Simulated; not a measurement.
Reactions of GeH9NSi2, SMILES `[SiH3][N]([SiH3])[GeH3]`.

Gas-phase electronic energies from the program, PBE0-D4/def2-TZVP geometries. CBS: MP2 limit from def2 TZ/QZ plus the TZ coupled-cluster correction, frozen cores. This one scheme is used for every species. Functionals use def2-TZVPP. Elements past krypton have def2 core potentials. For Br, Ge, In, Sc outer-core shells are correlated without core-valence functions, which leaves a few kJ/mol of doubt a bond. Scalar relativity is left out up to krypton. Each species was taken in one conformer, which may not be the lowest.

| reaction | ωB97X-V (kJ/mol) | MP2/CBS(def2) (kJ/mol) | CCSD/CBS(def2) (kJ/mol) | CCSD(T)/CBS(def2) (kJ/mol) |
| --- | --- | --- | --- | --- |
| `[SiH3][N]([SiH3])[GeH3]` + `OC(F)(F)F` → `FC(F)(F)[O][GeH3]` + `[SiH3]N[SiH3]` | -26 | -15 | -20 | -17 |
| `[SiH3][N]([SiH3])[GeH3]` + `[OH][Ge][Cl]` → `[SiH3][O][Ge][Cl]` + `[SiH3][NH][GeH3]` | -37 | -34 | -38 | -35 |
| `[SiH3][N]([SiH3])[GeH3]` + `CC[Si]O` → `CC[Si]O[SiH3]` + `[SiH3][NH][GeH3]` | -35 | -31 | -36 | -32 |
| `[SiH3][N]([SiH3])[GeH3]` + `O[SiH2]F` → `F[SiH2][O][GeH3]` + `[SiH3]N[SiH3]` | -28 | -19 | -25 | -21 |
| `[SiH3][N]([SiH3])[GeH3]` + CH₃OH → `O[CH2][GeH3]` + `[SiH3]N[SiH3]` | 38 | 45 | 40 | 42 |
| `[SiH3][N]([SiH3])[GeH3]` + H₂O → `O[SiH3]` + `[SiH3][NH][GeH3]` | -28 | -19 | -24 | -21 |
| `[SiH3][N]([SiH3])[GeH3]` + `[OH][In]([SH])[Br]` → `[SiH3][O][In]([SH])[Br]` + `[SiH3][NH][GeH3]` | -43 | -40 | -45 | -41 |
| `[SiH3][N]([SiH3])[GeH3]` + `[OH][Sc]([OH])[OH]` → `[OH][Sc]([OH])[O][SiH3]` + `[SiH3][NH][GeH3]` | -55 | -52 | -58 | -55 |
| `[SiH3][N]([SiH3])[GeH3]` + `CO[SiH](N)O` → `CO[SiH](N)O[SiH3]` + `[SiH3][NH][GeH3]` | -49 | -43 | -48 | -45 |
| `[SiH3][N]([SiH3])[GeH3]` + `OB(O)F` → `OB(F)O[SiH3]` + `[SiH3][NH][GeH3]` | -31 | -25 | -31 | -27 |

Largest T1 diagnostic: 0.016, for `[OH][Sc]([OH])[OH]`.

Wall times of runs on species here (3 to 15 atoms): PBE0-D4/def2-TZVPP single point (23 runs), 0.2 to 8.5 s each on 2 to 4 threads, plus one NVIDIA H100 GPU for one of the runs; PBE0-D4/def2-TZVP vibrational analysis (20 runs), 0.8 s to 4.2 min each on 2 to 4 threads. They ran on various AMD EPYC and Arm Neoverse processors (where recorded). Some hosts and some GPUs were shared, so the times are rough. The program was a development build.
